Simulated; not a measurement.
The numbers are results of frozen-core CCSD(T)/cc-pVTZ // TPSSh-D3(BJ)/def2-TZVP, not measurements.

Input:
```yaml
crystal:
  periodic: [false, false, false]
  atoms:
    - { symbol: O, position_ang: [-1.091644, 0.593528, -0.097777] }
    - { symbol: C, position_ang: [-0.419683, -0.4819, 0.084037] }
    - { symbol: Se, position_ang: [1.374836, -0.779618, 0.128718] }
    - { symbol: H, position_ang: [-0.568744, 1.407285, -0.238725] }
    - { symbol: H, position_ang: [-1.049668, -1.357252, 0.236388] }
    - { symbol: H, position_ang: [1.754447, 0.627887, -0.114081] }
basis:
  gaussian: { orbitals: cc-pVTZ }
correlation:
  method: ccsd_t
total_charge: 1
```

Output:

```
WARN dft: RAYON_NUM_THREADS=2 ignored (pool sized by the plan → 2); use --threads N
Functional definition: HF
875 factors; integrals over basis functions are off by at most 1.4e-3 eV
mean field evaluation 1: about -68407.5070 eV, gradient 4.8e1 eV
mean field evaluation 2: about -68407.6658 eV, gradient 4.9e1 eV
mean field evaluation 4: about -68412.4346 eV, gradient 3.9e0 eV
mean field evaluation 8: about -68412.5297 eV, gradient 6.6e-1 eV
mean field evaluation 16: about -68412.5352 eV, gradient 1.4e-6 eV
mean field -68412.53516493 eV, -2514.1142956293 hartree, gradient 1.4e-6 eV, S^2 0.000000; 0 other end points of the search recorded, 0 dependent functions left out
11 core orbitals not correlated
reference -68412.53516493 eV, -2514.1142956293 hartree; 14, 14 occupied and 120, 120 virtual orbitals, 875 factors
second order -16.53525916 eV of doubles, -0.00000000 eV of singles
cycle   1  -16.48019351 eV  change    5.5e-2 eV  update   1.1e-1
cycle   2  -16.96157878 eV  change   -4.8e-1 eV  update   3.5e-2
cycle   3  -17.08998525 eV  change   -1.3e-1 eV  update   2.3e-2
cycle   4  -17.06710975 eV  change    2.3e-2 eV  update   7.7e-3
cycle   5  -17.06762833 eV  change   -5.2e-4 eV  update   3.5e-3
cycle   6  -17.06790165 eV  change   -2.7e-4 eV  update   1.1e-3
cycle   7  -17.06734740 eV  change    5.5e-4 eV  update   5.8e-4
cycle   8  -17.06744927 eV  change   -1.0e-4 eV  update   2.3e-4
cycle   9  -17.06756323 eV  change   -1.1e-4 eV  update   8.1e-5
cycle  10  -17.06752043 eV  change    4.3e-5 eV  update   2.2e-5
cycle  11  -17.06754042 eV  change   -2.0e-5 eV  update   7.8e-6
perturbative correction -0.76680040 eV, -0.0281793950 hartree
Total energy: -68430.36950575 eV, -2514.7696955659 hartree
```

Cost: roughly 23 core-seconds.
